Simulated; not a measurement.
K+, configuration [Ar].

All-electron calculation, scalar-relativistic Kohn-Sham, LB94 model potential, spin-polarised, spherical densities, finite nucleus; Fermi nuclear charge, rms radius 3.4349 fm. Program: a radial shooting solver on a logarithmic mesh with Libxc functionals.

Energy parts (eV):
| part | energy |
|---|---|
| kinetic | 16570.583 |
| electron-nucleus | -38983.306 |
| Hartree | 6941.181 |
(The LB94 potential has no energy functional, so no total or exchange-correlation energy is given.)

Orbitals (lengths in bohr, moments of r in powers of bohr; r(max) is where P^2 peaks):
| orbital | occ. | eigenvalue (eV) | <1/r> | <r> | <r^4> | r(max) |
|---|---|---|---|---|---|---|
| 1s | 2 | -3584.664 | 18.75 | 0.08078 | 0.0001975 | 0.05302 |
| 2s | 2 | -378.3446 | 3.795 | 0.3864 | 0.05504 | 0.3187 |
| 2p | 6 | -305.3528 | 3.723 | 0.3483 | 0.04669 | 0.2621 |
| 3s | 2 | -47.6020 | 1.101 | 1.270 | 5.838 | 1.072 |
| 3p | 6 | -31.3287 | 0.9623 | 1.429 | 10.62 | 1.153 |
| 3d | 0 | -10.0541 | 0.5612 | 2.418 | 120.0 | 1.724 |
| 4s | 0 | -11.6280 | 0.3673 | 3.624 | 332.4 | 3.237 |
| 4p | 0 | -8.4632 | 0.3088 | 4.355 | 714.1 | 3.874 |
| 4f | 0 | -3.1978 | 0.1281 | 8.950 | 12370 | 7.899 |

The highest occupied level is 3p at -31.329 eV. Summed over all electrons, <r^2> = 19.56 bohr^2, which gives a Langevin (diamagnetic) susceptibility term of -15.5 x 10^-6 cm^3/mol. The electron density at the nucleus is 5211 e/bohr^3 (large components only).

Cost: the run behind this took 3.9 s on one thread (processor not recorded).
